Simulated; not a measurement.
```yaml
crystal:
  periodic: [false, false, false]
  atoms:
    - {symbol: W, position_ang: [0.423934, 0.205911, -0.561011]}
    - {symbol: C, position_ang: [-0.788547, 0.495424, 1.568193]}
    - {symbol: C, position_ang: [0.405451, 1.368827, 1.537003]}
    - {symbol: C, position_ang: [1.608027, 0.554718, 1.576249]}
    - {symbol: C, position_ang: [1.117674, -0.861449, 1.550091]}
    - {symbol: C, position_ang: [-0.259644, -0.866247, 1.569870]}
    - {symbol: H, position_ang: [-1.787625, 0.832566, 1.575329]}
    - {symbol: H, position_ang: [0.379190, 2.419683, 1.533523]}
    - {symbol: H, position_ang: [2.627813, 0.929427, 1.531414]}
    - {symbol: H, position_ang: [1.772158, -1.647949, 1.544419]}
    - {symbol: H, position_ang: [-0.908901, -1.712757, 1.514795]}
    - {symbol: N, position_ang: [2.038746, 0.250578, -1.498733]}
    - {symbol: O, position_ang: [3.165105, 0.405953, -1.892093]}
    - {symbol: N, position_ang: [-0.218115, 1.697576, -1.419607]}
    - {symbol: O, position_ang: [-0.614234, 2.743639, -1.812850]}
    - {symbol: O, position_ang: [-0.524496, -1.310853, -1.389605]}
    - {symbol: C, position_ang: [-1.876228, -1.336164, -1.673747]}
    - {symbol: H, position_ang: [-2.482712, -1.182502, -0.719773]}
    - {symbol: H, position_ang: [-2.103347, -2.336500, -2.142871]}
    - {symbol: H, position_ang: [-2.094464, -0.546773, -2.426350]}
basis:
  gaussian: {orbitals: def2-mTZVPP, final_grid: {core_spheres: 5, valence_spheres: 4, degree: 11}}
hamiltonian: {xc: {name: PBE0-DH}}
output: {forces: true}
```

```sh
$ dft run in.yaml --threads 2 --pin off --events-out ev --progress --plain --max-ram 31744MiB --backend cuda --devices 0, --max-vram 18GiB
```

It prints (some lines left out):

```
Functional definition: PBE0-DH
2931 factors; integrals over basis functions are off by at most 1.2e-3 eV
mean field evaluation 1: about -17261.2597 eV, gradient 7.3e1 eV
mean field evaluation 2: about -17261.4243 eV, gradient 7.3e1 eV
mean field evaluation 4: about -17268.3615 eV, gradient 4.2e1 eV
mean field evaluation 8: about -17272.1530 eV, gradient 4.9e-1 eV
mean field evaluation 16: about -17272.1575 eV, gradient 1.7e-2 eV
mean field evaluation 32: about -17272.1575 eV, gradient 2.1e-5 eV
mean field -17272.15748212 eV, -634.7400799791 hartree, gradient 2.9e-6 eV, S^2 0.000000; 0 other end points of the search recorded, 0 dependent functions left out
11 core orbitals not correlated: weight in the atoms' cores, before any rotation towards them, 1.000 or more for the frozen orbitals, at most 0.000 for the correlated occupied ones
reference -17272.15749970 eV, -634.7400806251 hartree; 37, 37 occupied and 262, 262 virtual orbitals, 2931 factors
second order -80.08691872 eV of doubles, -0.00000000 eV of singles
Total energy: -17282.16836454 eV, -635.1079731223 hartree
Atom 0 at     0.423934     0.205911    -0.561011 Å, force     1.015503     0.575311     0.530376 eV/Å
Atom 1 at    -0.788547     0.495424     1.568193 Å, force     3.958066    -0.635089    -0.622917 eV/Å
Atom 2 at     0.405451     1.368827     1.537003 Å, force    -0.021191    -2.780981     0.183883 eV/Å
Atom 3 at     1.608027     0.554718     1.576249 Å, force    -3.042095    -0.842002    -0.911386 eV/Å
Atom 4 at     1.117674    -0.861449     1.550091 Å, force     0.659641     3.961545    -0.111428 eV/Å
Atom 5 at    -0.259644    -0.866247     1.569870 Å, force    -1.710646     1.780638    -0.109877 eV/Å
Atom 6 at    -1.787625     0.832566     1.575329 Å, force    -0.887690     0.106670     0.039060 eV/Å
Atom 7 at     0.379190     2.419683     1.533523 Å, force     0.010925     1.078489    -0.051786 eV/Å
Atom 8 at     2.627813     0.929427     1.531414 Å, force    -0.326340    -0.299646     0.078586 eV/Å
Atom 9 at     1.772158    -1.647949     1.544419 Å, force     1.243618    -2.047025    -0.005633 eV/Å
Atom 10 at    -0.908901    -1.712757     1.514795 Å, force    -0.036860    -0.454860     0.018533 eV/Å
Atom 11 at     2.038746     0.250578    -1.498733 Å, force     1.322845     0.287009    -0.379151 eV/Å
Atom 12 at     3.165105     0.405953    -1.892093 Å, force    -2.537029    -0.311596     0.929762 eV/Å
Atom 13 at    -0.218115     1.697576    -1.419607 Å, force    -0.198082     0.501563    -0.058808 eV/Å
Atom 14 at    -0.614234     2.743639    -1.812850 Å, force     0.465798    -1.157892     0.367270 eV/Å
Atom 15 at    -0.524496    -1.310853    -1.389605 Å, force     0.710611     0.139110     0.288183 eV/Å
Atom 16 at    -1.876228    -1.336164    -1.673747 Å, force    -0.569146    -0.242564     0.038354 eV/Å
Atom 17 at    -2.482712    -1.182502    -0.719773 Å, force     0.332490    -0.225559    -1.342901 eV/Å
Atom 18 at    -2.103347    -2.336500    -2.142871 Å, force    -0.075212     0.979695     0.603676 eV/Å
Atom 19 at    -2.094464    -0.546773    -2.426350 Å, force    -0.315204    -0.412817     0.516204 eV/Å
Dipole moment:    -0.239377    -0.114404     0.909091 e Å
```

Run time 8 s (2 threads of AMD EPYC 7R13 on a shared host and a share (18 GiB) of an NVIDIA H100 80GB HBM3), peak host memory 2.2 GiB.

In the def2 sets W takes a core potential; there is no spin–orbit coupling. Correlated methods freeze 11 core orbitals; core or outer-core shells of W are correlated, in sets that lack core-valence functions.
